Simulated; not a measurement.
Consider the formal exchange of groups at the Si–F bond: `O[Si](F)(Cl)Cl` + `ClC1CO1` → `O[Si](Cl)(Cl)Cl` + `FC1CO1`.

Calculated with an electronic-structure code (gas phase, PBE0-D4/def2-TZVP geometries, no zero-point term in ΔE). CBS: MP2 limit from def2 TZ/QZ plus the TZ coupled-cluster correction, frozen cores. DFT in def2-TZVPP. B3LYP here is the variant with VWN-RPA as its local correlation; programs differ in this. Each species was taken in one conformer, which may not be the lowest.

(1) Is it downhill or uphill in electronic energy at CCSD(T)/CBS, and by how much? (Estimate.)

(2) What do these levels give: B97M-V, B3LYP-D4, r2SCANh-D4, CCSD/def2-SVP, MP2/def2-QZVPP, SCS-MP2/def2-QZVPP? (Estimate.)

Largest T1 diagnostic among the species: 0.012.

Answers

(1) The calculation gave: Uphill: ΔE = +0.57 eV.

(2) The calculation gave: B97M-V 0.50, B3LYP-D4 0.51, r2SCANh-D4 0.50, CCSD/def2-SVP 0.33, MP2/def2-QZVPP 0.60, SCS-MP2/def2-QZVPP 0.61 eV.

At CCSD(T), def2-SVP lies −0.24 eV from the extrapolated value and def2-TZVPP −0.01 eV. In def2-TZVPP, CCSD(T) changes the Hartree–Fock value by +0.04 eV (the triples alone add −0.00 eV) and MP2 changes it by +0.07 eV. Leaving LDA and LC-ωPBE aside and taking each functional with its dispersion term where it has one, the values, not all of them listed here, spread over 0.11 eV, from PBE-D4 to B2PLYP.

Wall times of runs on species here (6 to 7 atoms): LC-wPBE/def2-TZVPP single point, 1.2 s on 4 threads; PBE0-D4/def2-TZVPP single point (4 runs), 1.5 to 6 s each on 2 to 4 threads; MP2/def2-QZVPP single point (4 runs), 8 to 23 s each on 2 to 4 threads; PBE0-D4/def2-TZVP vibrational analysis (4 runs), 45 s to 2.7 min each on 2 to 4 threads. The processor wasn't recorded. The program was a development build.
